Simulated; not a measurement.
A set of 12 reactions (ligand exchange), with CCSD(T)/CBS values in kJ/mol:

```csv
reaction,ΔE
`[CH3][AlH][GeH2][CH3]` + `N=CO` → `[CH3][GeH2]/[N]=C\O` + `[CH3][AlH2]`,25.9
`F[SiH2]O[SiH2][SiH3]` + H₂S → `[SiH3][SiH2]O[SiH2]S` + H–F,83.0
`O[SiH2]S[SiH3]` + `[NH2][AlH][SeH]` → `[SiH3][NH][AlH][SeH]` + `O[SiH2]S`,6.8
`[CH3][GeH]([F])[SiH3]` + NH₃ → `[CH3][GeH]([NH2])[F]` + SiH₄,-15.1
`C=C[CH2][AlH][Cl]` + CH₃OH → `C[O][AlH][Cl]` + `C=CC`,-136.8
`[F][Ge]([Cl])([Cl])[I]` + H–F → `[F][Ge]([F])([Cl])[Cl]` + HI,25.6
`O[SiH](O)O` + CH₃SH → `CS[SiH](O)O` + H₂O,49.6
`N=C(F)O[SiH3]` + `[NH2][Sc]([OH])[O][SiH3]` → `[NH2][Sc]([O][SiH3])[O][SiH3]` + `N=C(O)F`,-47.9
`[F][Cd][Br]` + `O[SiH3]` → `[SiH3][O][Cd][Br]` + H–F,4.0
`BB[SiH3]` + `BNC` → `BN(C)[SiH3]` + `BB`,-38.9
`C/N=C(\C)BO` + NH₃ → `NBO` + `C/C=N/C`,-116.2
`C#C[SiH2]F` + `N[SiH](O)O` → `O[SiH](O)N[SiH2]F` + `C#C`,-40.3
```

Computed with an electronic-structure code on PBE0-D4/def2-TZVP structures; ΔE is electronic, products minus reactants. CCSD(T)/CBS is the MP2 limit (def2-TZVPP, def2-QZVPP) plus CCSD(T) − MP2 in def2-TZVPP, frozen cores. This one scheme is used for every species. Double bonds are as drawn, so ΔE can hold a change between cis and trans. DFT in def2-TZVPP. B3LYP here is the variant with VWN-RPA as its local correlation; programs differ in this. def2 core potentials past Kr. For Br, Cd, Ge, I, Sc, Se outer-core shells are correlated without core-valence functions, which leaves a few kJ/mol of doubt a bond. Scalar relativity is left out up to krypton. One conformer a species, not always the lowest.

(1) Give the mean, mean absolute and largest difference (level minus CCSD(T)/CBS, kJ/mol) for: PBE-D4, r2SCAN-D4, PBE0-D4, B3LYP-D4, ωB97M-V, B2PLYP, PBE, B3LYP, MP2/def2-TZVPP, CCSD(T)/def2-TZVPP, MP2/def2-QZVPP, SCS-MP2/def2-QZVPP, MP2/CBS(def2), CCSD/CBS(def2). (Best estimate.)

The largest T1 diagnostic in the set is 0.015, for `[NH2][Sc]([OH])[O][SiH3]` (customary mark 0.02).

CCSD(T)/CBS is a level of theory with its own doubt, and the functionals carry their triple-zeta basis error, so these figures describe this set and don't rank the functionals.

Answers

(1) The program gave:
```json
{"level": "PBE-D4", "mean": "5.6", "mean absolute": "10.0", "largest": "23.9"}
{"level": "r2SCAN-D4", "mean": "2.5", "mean absolute": "5.5", "largest": "12.4"}
{"level": "PBE0-D4", "mean": "3.7", "mean absolute": "7.5", "largest": "16.1"}
{"level": "B3LYP-D4", "mean": "0.3", "mean absolute": "3.6", "largest": "8.1"}
{"level": "ωB97M-V", "mean": "0.1", "mean absolute": "3.6", "largest": "-10.7"}
{"level": "B2PLYP", "mean": "-0.9", "mean absolute": "6.2", "largest": "-12.9"}
{"level": "PBE", "mean": "6.4", "mean absolute": "10.2", "largest": "27.4"}
{"level": "B3LYP", "mean": "1.4", "mean absolute": "9.2", "largest": "-15.4"}
{"level": "MP2/def2-TZVPP", "mean": "-3.3", "mean absolute": "4.1", "largest": "-12.1"}
{"level": "CCSD(T)/def2-TZVPP", "mean": "-2.0", "mean absolute": "3.6", "largest": "-13.5"}
{"level": "MP2/def2-QZVPP", "mean": "-2.2", "mean absolute": "4.0", "largest": "-9.5"}
{"level": "SCS-MP2/def2-QZVPP", "mean": "-3.3", "mean absolute": "5.5", "largest": "-10.9"}
{"level": "MP2/CBS(def2)", "mean": "-1.3", "mean absolute": "4.8", "largest": "12.2"}
{"level": "CCSD/CBS(def2)", "mean": "-0.4", "mean absolute": "2.6", "largest": "-5.8"}
```

Wall times of runs on species here (2 to 14 atoms): PBE-D4/def2-TZVPP single point (45 runs), 0.2 to 14 s each on 2 to 4 threads, plus one NVIDIA H100 GPU for 3 of the runs; B3LYP-D4/def2-TZVPP single point (45 runs), 0.25 to 13 s each on 2 to 4 threads, plus one NVIDIA H100 GPU for 3 of the runs; B97M-V/def2-TZVPP single point (37 runs), 0.45 to 18 s each on 2 to 4 threads, plus one NVIDIA H100 GPU for 2 of the runs; CCSD(T)/def2-QZVPP single point (14 runs), 0.75 s to 9.2 min each on 2 to 4 threads, plus one NVIDIA H100 GPU for 3 of the runs; PBE0-D4/def2-TZVP relaxation (45 runs), 0.6 s to 2.4 min each on 2 to 4 threads, plus one NVIDIA H100 GPU for 4 of the runs; PBE0-D4/def2-TZVP vibrational analysis (37 runs), 0.8 s to 4.4 min each on 2 to 4 threads, plus one NVIDIA H100 GPU for 3 of the runs. They ran on various AMD EPYC, Arm Neoverse and Intel Xeon processors (where recorded). Some hosts and some GPUs were shared with other jobs. The program was a development build.
